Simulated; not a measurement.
Final energies of GaF in kcal/mol relative to the state "singlet", each level at its own relaxed geometry (unnamed code in def2-TZVP; correlated levels with the program's default frozen cores; open shells unrestricted; singlets unrestricted at r2SCANh, unrestricted at CAM-B3LYP, restricted at MP2, restricted at CCSD(T)). Multiplicity 5 is not shown (unconverged, doubtful, dissociated or too high). An optimiser finds the nearest stationary point, so a lower structure may exist.

The multiplicity alone is fixed; the levels may sit in different spatial states of the open shells.

CCSD(T) started from a stationary point reached with r2SCANh/def2-TZVP; MP2 started from a stationary point reached with r2SCANh/def2-TZVP, and so inherits that basin.

The structure taken as zero, at frozen-core CCSD(T)/def2-TZVP:

```xyz
2

Ga    -0.4855    -0.3838    -0.6401
F      0.4855     0.3838     0.6401
```
Charge 0, spin multiplicity 1.

```tsv
state	ends at CCSD(T) as	r2SCANh	CAM-B3LYP	MP2	CCSD(T)
triplet	bonds of the start (C∞v)	86.0	94.4	85.2	?
singlet	bonds of the start (C∞v)	0.0	0.0	0.0	0.0
```

**Question.** Estimate the withheld CCSD(T) energies.

**Answer.** 
- triplet, CCSD(T): 88.3
